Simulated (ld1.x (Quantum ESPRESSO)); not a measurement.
Building the PAW potential for francium (Fr) (LDA (PZ), fully relativistic).

```json
{
  "Element": "francium (Fr)",
  "Generator": "ld1.x (Quantum ESPRESSO) 7.5",
  "Type": "PAW",
  "Functional": "LDA (PZ)",
  "Relativity": "fully relativistic",
  "Frozen core": "[Xe] 4f14 5d10",
  "Valence charge": "9",
  "Reference configuration": "6s2 6p6 6d0 7s1 7p0",
  "Partial waves": "6s (bound): rcut 2.80, rcutus 3.30 bohr; 7s (bound): rcut 2.80, rcutus 3.30 bohr; 6p (bound): rcut 3.20, rcutus 3.75 bohr; 7p (bound, empty): rcut 3.20, rcutus 3.75 bohr; 6d (bound, empty): rcut 3.70, rcutus 4.50 bohr; 6d channel at 3.55 Ry: rcut 3.70, rcutus 4.50 bohr",
  "Local potential": "all-electron potential smoothed inside 4.05 bohr (lloc = -1)",
  "Core correction": "Bessel-smoothed model core, default radius (core density twice the valence density)",
  "Augmentation charge": "PSQ, inside the norm-conserving radii"
}
```

Open shells are filled in proportion to 2j + 1 (rel_dist='average').

Poles of the logarithmic derivatives, all-electron (AE) and pseudo (PS). p1/2: poles at -1.1, 0.9, 3.7 (AE) and -1.1, 0.8, 2.8 (PS) Ry. p3/2: poles at -0.8, 1.2, 4.1 (AE) and -0.8, 1.1, 2.7 (PS) Ry. d3/2: poles at 0.3, 2.2 (AE) and 0.3, 2.3 (PS) Ry. d5/2: poles at 0.3, 2.3 (AE) and 0.3, 2.4 (PS) Ry. Test radius 4.91 bohr.

* Configuration tests: test run stopped at test 6 of 7 (negative rho)
* Density cutoff estimated by the generator: 39 Ry

The ghost test of this file was not conclusive.

Time and hardware: the run behind this took 3.1 s of wall time on one thread (processor not recorded).
